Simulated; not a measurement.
Input and output for MoCp2(C2H4) (C₁₂H₁₄Mo).

```yaml
crystal:
  periodic: [false, false, false]
  atoms:
    - {symbol: Mo, position_ang: [-0.040279, 0.000413, -0.000770]}
    - {symbol: C, position_ang: [-1.808479, -0.017739, 1.390970]}
    - {symbol: C, position_ang: [-0.970329, 1.101127, 1.768041]}
    - {symbol: C, position_ang: [0.250564, 0.537644, 2.251768]}
    - {symbol: C, position_ang: [0.179177, -0.892577, 2.156297]}
    - {symbol: C, position_ang: [-1.085688, -1.253520, 1.607362]}
    - {symbol: H, position_ang: [-2.849319, 0.057673, 1.062344]}
    - {symbol: H, position_ang: [-1.254414, 2.159130, 1.794542]}
    - {symbol: H, position_ang: [1.104411, 1.108340, 2.632014]}
    - {symbol: H, position_ang: [0.966106, -1.595294, 2.449735]}
    - {symbol: H, position_ang: [-1.465566, -2.272147, 1.467915]}
    - {symbol: C, position_ang: [0.244144, -0.544711, -2.252504]}
    - {symbol: C, position_ang: [0.204208, 0.886707, -2.157971]}
    - {symbol: C, position_ang: [-1.053332, 1.276347, -1.611452]}
    - {symbol: C, position_ang: [-1.803817, 0.056732, -1.396314]}
    - {symbol: C, position_ang: [-0.989959, -1.080654, -1.771179]}
    - {symbol: H, position_ang: [1.085852, -1.134740, -2.630536]}
    - {symbol: H, position_ang: [1.007902, 1.570904, -2.449938]}
    - {symbol: H, position_ang: [-1.412111, 2.302947, -1.474757]}
    - {symbol: H, position_ang: [-2.846799, 0.005251, -1.069686]}
    - {symbol: H, position_ang: [-1.296442, -2.132368, -1.797619]}
    - {symbol: C, position_ang: [2.103240, 0.701993, 0.033823]}
    - {symbol: C, position_ang: [2.088413, -0.744263, -0.025206]}
    - {symbol: H, position_ang: [2.425024, 1.268561, -0.853600]}
    - {symbol: H, position_ang: [2.422434, 1.198959, 0.963076]}
    - {symbol: H, position_ang: [2.390343, -1.316782, 0.865379]}
    - {symbol: H, position_ang: [2.404706, -1.247934, -0.951734]}
basis:
  gaussian: {orbitals: STO-3G}
hamiltonian: {xc: {name: PBEsol}, dispersion: d4}
scf: {omitted_lower_state_checks: [starts]}
output: {forces: true}
```

```sh
$ dft run in.yaml --threads 2 --pin off --events-out ev --progress --plain --max-ram 22528MiB --backend cuda --devices 0, --max-vram 18GiB
```

Output, abridged:

```
Functional definition: PBEsol
1407 factors; integrals over basis functions are off by at most 4.5e-5 eV
mean field evaluation 1: about -119531.8658 eV, gradient 1.7e1 eV
mean field evaluation 2: about -119524.8551 eV, gradient 5.2e1 eV
mean field evaluation 4: about -119532.8239 eV, gradient 4.5e0 eV
mean field evaluation 8: about -119532.5209 eV, gradient 5.2e-1 eV
mean field evaluation 16: about -119532.5220 eV, gradient 1.3e-4 eV
mean field -119532.52199984 eV, -4392.7391614405 hartree, gradient 3.5e-5 eV, S^2 0.000000; 0 other end points of the search recorded, 0 dependent functions left out
reference -119532.52203675 eV, -4392.7391627971 hartree; 64, 64 occupied and 37, 37 virtual orbitals, 1407 factors
Total energy: -119532.91503799 eV, -4392.7536053261 hartree
Atom 0 at    -0.040279     0.000413    -0.000770 Å, force     0.073011     0.008522     0.008831 eV/Å
Atom 1 at    -1.808479    -0.017739     1.390970 Å, force    -0.059346     0.068010    -1.172579 eV/Å
Atom 2 at    -0.970329     1.101127     1.768041 Å, force     0.176826     0.586862    -0.879111 eV/Å
Atom 3 at     0.250564     0.537644     2.251768 Å, force     0.670745     0.016860    -0.356339 eV/Å
Atom 4 at     0.179177    -0.892577     2.156297 Å, force     0.620109    -0.019889    -0.322013 eV/Å
Atom 5 at    -1.085688    -1.253520     1.607362 Å, force     0.130785    -0.494410    -0.912581 eV/Å
Atom 6 at    -2.849319     0.057673     1.062344 Å, force    -0.074814    -0.001448     0.013648 eV/Å
Atom 7 at    -1.254414     2.159130     1.794542 Å, force    -0.058024     0.082408     0.077562 eV/Å
Atom 8 at     1.104411     1.108340     2.632014 Å, force     0.084223     0.035803     0.074557 eV/Å
Atom 9 at     0.966106    -1.595294     2.449735 Å, force     0.095887    -0.061442     0.066778 eV/Å
Atom 10 at    -1.465566    -2.272147     1.467915 Å, force    -0.070620    -0.082376     0.063852 eV/Å
Atom 11 at     0.244144    -0.544711    -2.252504 Å, force     0.672611    -0.037185     0.358682 eV/Å
Atom 12 at     0.204208     0.886707    -2.157971 Å, force     0.631248     0.010598     0.328651 eV/Å
Atom 13 at    -1.053332     1.276347    -1.611452 Å, force     0.137602     0.482705     0.909557 eV/Å
Atom 14 at    -1.803817     0.056732    -1.396314 Å, force    -0.068266    -0.061988     1.171529 eV/Å
Atom 15 at    -0.989959    -1.080654    -1.771179 Å, force     0.165606    -0.591429     0.879095 eV/Å
Atom 16 at     1.085852    -1.134740    -2.630536 Å, force     0.084002    -0.035366    -0.071987 eV/Å
Atom 17 at     1.007902     1.570904    -2.449938 Å, force     0.095167     0.060962    -0.064495 eV/Å
Atom 18 at    -1.412111     2.302947    -1.474757 Å, force    -0.064473     0.085524    -0.062993 eV/Å
Atom 19 at    -2.846799     0.005251    -1.069686 Å, force    -0.072582    -0.000138    -0.015963 eV/Å
Atom 20 at    -1.296442    -2.132368    -1.797619 Å, force    -0.063794    -0.081056    -0.076832 eV/Å
Atom 21 at     2.103240     0.701993     0.033823 Å, force    -1.687125     1.089142     0.062435 eV/Å
Atom 22 at     2.088413    -0.744263    -0.025206 Å, force    -1.708565    -1.053480    -0.063992 eV/Å
Atom 23 at     2.425024     1.268561    -0.853600 Å, force     0.063221    -0.111653     0.044548 eV/Å
Atom 24 at     2.422434     1.198959     0.963076 Å, force     0.076200    -0.105439    -0.062732 eV/Å
Atom 25 at     2.390343    -1.316782     0.865379 Å, force     0.077893     0.109308    -0.054278 eV/Å
Atom 26 at     2.404706    -1.247934    -0.951734 Å, force     0.072476     0.100595     0.056171 eV/Å
Dipole moment:    -0.174675     0.001070     0.000065 e Å
Checks for a lower state left out: starts
```

Hardware: 2 threads of AMD EPYC 7R13 on a shared host and a share (18 GiB) of an NVIDIA H100 80GB HBM3. Wall time 3.9 s.
